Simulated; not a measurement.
A set of 12 reactions (redistribution), with CCSD(T)/CBS values in kJ/mol:

```csv
reaction,ΔE
`[CH3][Al]([F])[SiH2]F` + `O=C[BH][GeH3]` → `O=CB[SiH2]F` + `[CH3][Al]([F])[GeH3]`,-24.6
`[CH3][Al]([CH3])[OH]` + `C[O][W](=[S])(=[S])[N](C)C` → `C[O][Al]([CH3])[OH]` + `C[N](C)[W]([CH3])(=[S])=[S]`,-33.0
`CN[SiH2]Cl` + `C=CN([SiH3])[SiH2]Cl` → `C=CN([SiH2]Cl)[SiH2]Cl` + `CN[SiH3]`,3.1
`BC(Cl)I` + `CC(F)([SiH3])[SiH3]` → `BC(C)(F)[SiH3]` + `[SiH3]C(Cl)I`,14.7
`[CH3][Cd][Br]` + `F[SiH]1CS1` → `[F][Cd][Br]` + `C[SiH]1CS1`,85.9
`[SiH3]O[Si]Br` + `[SH][In]([Cl])[Cl]` → `Cl[Si]Br` + `[SiH3][O][In]([SH])[Cl]`,96.9
`C[Si@@H]1[SiH2][Si@@H]1Cl` + `N[SiH2]C(O)F` → `C[SiH]1[SiH2][SiH2]1` + `N[Si@@H](Cl)[C@H](O)F`,-21.9
`C[Si](O)(Cl)Br` + `[SiH3][SiH]1C=N1` → `C[Si](O)([SiH3])Cl` + `Br[SiH]1C=N1`,26.8
`C[Si](O)(Cl)Br` + `CO[SiH](C)F` → `C[Si](F)(Cl)Br` + `CO[SiH](C)O`,15.6
`CC(C)O[Si]OC(C)C` + `[F][InH][F]` → `CC(C)O[Si]F` + `CC(C)[O][InH][F]`,-21.2
`B[CH2][Ga]([CH3])[F]` + `NBF` → `[CH3][Ga]([F])[F]` + `BCBN`,58.9
`[SiH3][AlH][Br]` + `N[Si](F)([SiH3])Cl` → `F[Si]([SiH3])([SiH3])Cl` + `[NH2][AlH][Br]`,-19.7
```

Gas-phase electronic energies from the program, PBE0-D4/def2-TZVP geometries. CBS: MP2 limit from def2 TZ/QZ plus the TZ coupled-cluster correction, frozen cores. This one scheme is used for every species. DFT in def2-TZVPP. B3LYP here is the variant with VWN-RPA as its local correlation; programs differ in this. Elements past krypton have def2 core potentials. For Br, Cd, Ga, Ge, I, In, W outer-core shells are correlated without core-valence functions, which leaves a few kJ/mol of doubt a bond. Scalar relativity is left out up to krypton. Each species was taken in one conformer, which may not be the lowest. Close contacts that the SMILES don't draw, and that count in the energies: B···O 1.95 Å in `O=CB[SiH2]F`; I···B 2.47 Å in `BC(Cl)I`.

(1) Give the mean, mean absolute and largest difference (level minus CCSD(T)/CBS, kJ/mol) for: r2SCAN-D4, PBE0-D4, B3LYP-D4, ωB97X-V, ωB97M-V, PBE0, B3LYP, HF/def2-TZVPP, CCSD/def2-TZVPP, CCSD(T)/def2-TZVPP, HF/def2-QZVPP, MP2/def2-QZVPP, HF/CBS(def2), CCSD/CBS(def2). (An estimate is asked.)

The largest T1 diagnostic in the set is 0.021, for `C[N](C)[W]([CH3])(=[S])=[S]` (customary mark 0.02).

CCSD(T)/CBS is a level of theory with its own doubt, and the functionals carry their triple-zeta basis error, so these figures describe this set and don't rank the functionals.

## Answers

(1) The program gave:
```csv
level,mean,mean absolute,largest
r2SCAN-D4,1.7,3.4,14.0
PBE0-D4,2.0,3.1,10.8
B3LYP-D4,2.3,3.4,12.1
ωB97X-V,0.3,4.0,9.6
ωB97M-V,0.6,2.9,7.6
PBE0,1.6,2.6,10.8
B3LYP,1.6,2.8,9.8
HF/def2-TZVPP,0.8,7.8,23.2
CCSD/def2-TZVPP,0.6,2.9,8.0
CCSD(T)/def2-TZVPP,1.1,1.9,9.5
HF/def2-QZVPP,0.0,8.5,22.9
MP2/def2-QZVPP,0.9,2.5,13.1
HF/CBS(def2),-0.1,8.6,22.8
CCSD/CBS(def2),-0.6,1.7,-5.1
```

Wall times of runs on species here (3 to 23 atoms): PBE0-D4/def2-TZVPP single point (47 runs), 0.45 to 13 s each on 2 to 4 threads, plus one NVIDIA H100 GPU for 7 of the runs; wB97X-V/def2-TZVPP single point (47 runs), 1.1 to 19 s each on 2 to 4 threads, plus one NVIDIA H100 GPU for 7 of the runs; PBE0-D4/def2-TZVP relaxation (47 runs), 3 s to 3.3 min each on 2 to 4 threads, plus one NVIDIA H100 GPU for 8 of the runs; PBE0-D4/def2-TZVP vibrational analysis (33 runs), 11 s to 5.1 min each on 2 to 4 threads, plus one NVIDIA H100 GPU for 2 of the runs. They ran on various AMD EPYC, Arm Neoverse and Intel Xeon processors (where recorded). Some hosts and some GPUs were shared, and the program was a development build.
